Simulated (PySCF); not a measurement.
## U⁷²⁺: ionisation energy

U⁷²⁺ [Ar] 3d2 (3F) → U⁷³⁺ [Ar] 3d1 (2D), as a difference of total energies. All numbers are calculated (PySCF 2.14, scalar relativity by spin-free X2C-1e, in an even-tempered Gaussian basis (17 s from 24 bohr⁻², ratio 2.5; 13 p from 31 bohr⁻², ratio 2.5; 7 d from 31 bohr⁻², ratio 2.5; 4 f from 110 bohr⁻², ratio 2.7; 3 g from 160 bohr⁻², ratio 2.7)). Correlated levels: outer shells: [Ne] frozen; virtual orbitals above 40 to 60 times the deepest correlated orbital energy dropped. The calculations carry no spin-orbit coupling.

```csv
method,ionisation energy (eV)
UHF,8911.1
LDA,8907.2
PBE,8909.4
PBE0,8910.2
r2SCAN,8912.9
B97-3,8910.1
TPSS,8909.4
MP2 (outer shells),8910.7
SCS-MP2 (outer shells),8910.6
```

Spin-orbit coupling is strong in these open shells (close to jj coupling). The scalar numbers leave it out and a first-order estimate fails, so it can dominate the gap to the real levels.

Breit and QED terms and the two-electron picture change are absent.

For comparison: 9030 ± 70 eV (theoretical estimate listed by NIST; NIST Atomic Spectra Database, ionization energies).
